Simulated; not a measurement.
Question: All-electron atom: Po V in [Kr] 4d10 4f14 5s2 5p5.75 5d10 6s2 6d0.25 (fractional occupations, a model configuration). Method: scalar-relativistic Kohn-Sham, BLYP, spin-polarised, spherical densities, finite nucleus; open shells are filled with parallel spins first (spin-orbit coupling, left out, can overturn this in heavy ions); Fermi nuclear charge, rms radius 5.5628 fm; computed with a radial shooting solver on a logarithmic mesh with Libxc functionals. Some entries of the table are withheld. Estimate them.

orbital,occ.,eigenvalue (eV),<1/r> (bohr^-1)
1s up,1,-93263.89,105.2
1s down,1,-93263.84,105.2
2s up,1,-16870.60,24.73
2s down,1,-16870.57,24.73
2p up,3,-14404.06,21.54
2p down,3,-14404.02,21.54
3s up,1,-4127.839,9.161
3s down,1,-4127.808,9.161
3p up,3,-3425.265,8.241
3p down,3,-3425.230,8.241
3d up,5,-2728.733,7.719
3d down,5,-2728.697,7.719
4s up,1,-993.4454,3.958
4s down,1,-993.3889,3.958
4p up,3,-763.1713,3.546
4p down,3,-763.1137,3.546
4d up,5,-502.8565,3.193
4d down,5,-502.7910,3.193
4f up,7,-217.0735,2.815
4f down,7,-216.9938,2.816
5s up,1,-215.2359,1.697
5s down,1,-214.9618,1.697
5p up,3,-149.3515,1.460
5p down,2.75,-149.0839,1.460
5d up,5,-75.5690,1.139
5d down,5,-75.3562,1.138
6s up,1,-55.1992,0.6888
6s down,1,-55.0707,0.6894
6p up,0,-40.5367,0.5649
6p down,0,-40.3801,0.5652
6d up,0.25,-25.0029,0.4118
6d down,0,-24.8609,0.4106
7s up,0,-24.1782,0.3458
5f up,0,(1),0.5037
5f down,0,(2),0.5027

Answer: 
(1) 5f up eigenvalue (eV): -21.6040
(2) 5f down eigenvalue (eV): -21.4659

Timing: the calculation behind this needed 0.31 s (wall time) on one thread of Arm Neoverse V2. The host was shared, so the time is rough.
